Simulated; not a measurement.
Results of a calculation; reference values are marked as such.
Problem. The mean radii <r> (bohr) of the occupied orbitals of an atom or ion are listed with their occupations. Code: a radial shooting solver on a logarithmic mesh with Libxc functionals. Model: Dirac Kohn-Sham, PBE, spin-unpolarised, spherical densities, finite nucleus; Fermi nuclear charge, rms radius of each element as measured or else 0.836 A^(1/3) + 0.57 fm.

| orbital | occ. | <r> |
|---|---|---|
| 1s1/2 | 2 | 0.01457 |
| 2s1/2 | 2 | 0.06046 |
| 2p1/2 | 2 | 0.04921 |
| 2p3/2 | 4 | 0.05890 |
| 3s1/2 | 2 | 0.1572 |
| 3p1/2 | 2 | 0.1480 |
| 3p3/2 | 4 | 0.1655 |
| 3d3/2 | 4 | 0.1431 |
| 3d5/2 | 6 | 0.1484 |
| 4s1/2 | 2 | 0.3438 |
| 4p1/2 | 2 | 0.3430 |
| 4p3/2 | 4 | 0.3786 |
| 4d3/2 | 4 | 0.3779 |
| 4d5/2 | 6 | 0.3888 |
| 4f5/2 | 6 | 0.3850 |
| 4f7/2 | 8 | 0.3906 |
| 5s1/2 | 2 | 0.7326 |
| 5p1/2 | 2 | 0.7681 |
| 5p3/2 | 4 | 0.8493 |
| 5d3/2 | 4 | 0.9788 |
| 5d5/2 | 6 | 1.010 |
| 6s1/2 | 2 | 1.673 |
| 6p1/2 | 2 | 1.897 |
| 6p3/2 | 4 | 2.132 |

Name the element and its charge. Open shells, if any, fill j = l - 1/2 first.

Solution. Z = 88, radium, charge +2: Ra2+ in [Rn]. The 1s radius gives Z: for a bare nucleus <r> = (2 gamma + 1)/(2Z) with gamma = sqrt(1 - (Z/c)^2), 0.01439 bohr for Z = 88, and screening makes it slightly larger (0.01457 here). The occupations add up to 86, and the charge is Z minus that.

The calculation behind this took 0.18 s (wall time) on one thread of Arm Neoverse V2. The host was shared with other jobs, which can slow a run.
